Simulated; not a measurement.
Db+, configuration [Hg] 5f14 6p5.5 6d2 7s2 7p0.5 (fractional occupations, a model configuration). Calculated with a radial shooting solver on a logarithmic mesh with Libxc functionals: Dirac Kohn-Sham, BLYP, spin-unpolarised, spherical densities, finite nucleus; open shells fill j = l - 1/2 first; Fermi nuclear charge, rms radius 5.96 fm (estimated from 0.836 A^(1/3) + 0.57 fm).

Normalised radial functions P(r) = r R(r) (large component), r in bohr:

r           6p1/2    6d5/2
0.002439   0.0551   0.0001
0.003358   0.0726   0.0002
0.004662   0.0964   0.0006
0.006472   0.1270   0.0015
0.008984   0.1632   0.0036
0.01237    0.1982   0.0080
0.01718    0.2195   0.0176
0.02384    0.1995   0.0362
0.03283    0.1097   0.0673
0.04558   -0.0631   0.1113
0.06327   -0.2496   0.1508
0.08784   -0.2800   0.1428
0.121     -0.0248   0.0433
0.1679     0.3485  -0.1285
0.2331     0.3162  -0.2124
0.3236    -0.2606  -0.0459
0.4456    -0.5895   0.2420
0.6186    -0.0135   0.2954
0.8588     0.8560  -0.0403
1.192      1.0630  -0.4839
1.642      0.6689  -0.7142
2.279      0.2360  -0.6659
3.164      0.0443  -0.4435
4.357      0.0040  -0.2123
6.048      0.0001  -0.0641
8.396      0.0000  -0.0105
11.65      0.0000  -0.0008

6p1/2: eigenvalue -65.252 eV, 4 radial nodes at r = 0.0410, 0.124, 0.284, 0.622 bohr, <r> = 1.22 bohr, 90 % of the charge inside 1.74 bohr. 6d5/2 (empty): eigenvalue -11.119 eV, 3 radial nodes at r = 0.132, 0.341, 0.834 bohr, <r> = 2.29 bohr, 90 % of the charge inside 3.52 bohr.

Time and hardware: the calculation behind this took 0.25 s on one thread (processor not recorded).
